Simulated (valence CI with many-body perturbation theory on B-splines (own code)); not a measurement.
Values are calculated unless marked as measured or tabulated.
Hyperfine factors and g values of Md²⁰⁺

Method: relativistic CI+MBPT: three valence electrons over a frozen Dirac-Fock core [Xe] 4f14 5d10, radial functions for each j: 8 s, 8 p, 9 d, 9 f, 6 g, 3 h, 2 i, with the one-electron correlation potential Σ1 (screened to all orders), the two-electron term Σ2, the three-electron term Σ3, Breit, model QED; selected single and double excitations, second order for the rest, scaled by the run's own slope (own B-spline code, finite nucleus).

No measured spectrum was set against this ion. As an estimate, terms of the open shell hold to a few per cent of their energy, and close levels can change places; configurations with another count of f electrons can be misplaced by thousands of cm⁻¹. Core correlation moves these levels by up to 11000 cm⁻¹, and in measured spectra 5 to 20 % of such shifts remained as error; rates that hang on mixing are uncertain with them.

A/g_I is the dipole constant over the nuclear g factor μ/I (μ in nuclear magnetons, uniformly magnetised nucleus), B/Q the quadrupole constant per barn. Both hold the static response of the core; the bare values leave it out. Large factors of s and p1/2 electrons are usually good to 5 to 10 %; those of open d and f shells near neutrality can be off by tens of per cent, and small factors of p3/2, d and f electrons come from cancelling terms and can be off by a factor of two or in sign, in half-filled shells by more. B is blank for J = 1/2, where it vanishes, and for nearly pure S terms. Energies count from the lowest level.

Levels are named by their leading jj configuration (3d3/2^4 stands for four electrons in 3d with j = 3/2), which in mixed levels can hold well under half, so a name can repeat and another be missing. Letters in brackets count levels of one name in rising energy.

```csv
Level,E (cm⁻¹),g,A/g_I (MHz),A/g_I bare,B/Q (MHz/b),B/Q bare
(5f5/2 6s^2) J=5/2,0,0.855,2200,2450,4280,3280
(5f7/2 6s^2) J=7/2,29077,1.141,1480,1900,5050,3560
(6s^2 6p1/2) J=1/2,123080,0.664,269000,255000,,
(5f5/2^2 6s) J=7/2,132360,0.693,-79800,-75300,3410,2580
(5f5/2^2 6s) J=9/2,139290,0.985,70000,66400,3420,2560
(5f5/2^2 6s) J=3/2,143480,0.474,-145000,-138000,-1260,-910
(5f5/2^2 6s) J=5/2,148870,1.048,123000,116000,-1740,-1270
(5f5/2 5f7/2 6s) J=11/2 [a],161200,1.127,60000,57200,4350,3040
(5f5/2 5f7/2 6s) J=9/2 [a],164910,1.100,18800,18400,2010,1330
(5f5/2 5f7/2 6s) J=7/2 [a],165590,1.185,52600,50400,-562,-541
(5f5/2 5f7/2 6s) J=9/2 [b],173000,1.035,15300,14900,2580,1860
(5f5/2 5f7/2 6s) J=5/2 [a],174950,1.026,-44100,-41000,-1010,-829
(5f5/2 5f7/2 6s) J=7/2 [b],176040,0.972,-33100,-30800,202,149
(5f5/2^2 6s) J=1/2,176850,2.456,643000,611000,,
(5f5/2 5f7/2 6s) J=13/2,177780,1.201,58500,56000,6030,4140
(5f5/2 5f7/2 6s) J=3/2 [a],187450,1.377,19500,19400,1640,1100
(5f5/2 5f7/2 6s) J=5/2 [b],187750,1.266,119000,113000,-2270,-1710
(5f5/2 5f7/2 6s) J=11/2 [b],189770,1.005,-49100,-45700,7270,5160
(5f5/2 5f7/2 6s) J=3/2 [b],195480,1.219,67000,63800,-1330,-939
(5f7/2^2 6s) J=9/2,197920,1.197,83400,79200,19.7,66.9
(5f7/2^2 6s) J=13/2,203790,1.104,58900,55900,8700,6280
(5f5/2 5f7/2 6s) J=1/2,205880,0.934,-143000,-136000,,
(5f7/2^2 6s) J=7/2,207900,1.079,-74800,-69700,-836,-630
(5f7/2^2 6s) J=11/2,209160,1.010,-53500,-50100,6980,4980
(5f7/2^2 6s) J=5/2,216680,1.338,149000,141000,-3050,-2090
(5f7/2^2 6s) J=3/2,226820,1.188,-136000,-126000,-2570,-1840
(5f5/2 6s 6p1/2) J=5/2 [a],246660,0.717,-42500,-39900,2760,1850
(5f7/2^2 6s) J=1/2,257950,1.944,742000,701000,,
(5f5/2 6s 6p1/2) J=7/2,264190,1.015,135000,128000,-3590,-4020
(5f5/2 6s 6p1/2) J=3/2,270110,0.632,-197000,-186000,-643,-1010
(5f5/2 6s 6p1/2) J=5/2 [b],271790,1.070,93300,88500,7570,6490
(5f7/2 6s 6p1/2) J=7/2 [a],280350,1.243,45600,43700,2370,1060
(5f5/2^3) J=9/2,287060,0.787,3480,2890,707,578
(5f7/2 6s 6p1/2) J=9/2,297900,1.197,113000,107000,-5890,-6630
(5f7/2 6s 6p1/2) J=5/2,302500,1.040,-130000,-122000,-514,-1370
(5f7/2 6s 6p1/2) J=7/2 [b],304570,1.042,-237,380,8520,6880
(5f5/2^3) J=3/2,305690,0.760,3110,2400,-386,-343
(5f5/2^2 5f7/2) J=11/2 [a],310180,0.975,1980,2190,1380,936
(5f5/2^3) J=5/2,317840,0.782,3590,2880,811,606
(5f5/2^2 5f7/2) J=9/2,322110,1.009,1810,2300,-1330,-1000
```

The run behind this took 3 min (wall time) on one thread of Intel Xeon at 2.3 GHz. The host was shared, so the time is rough.
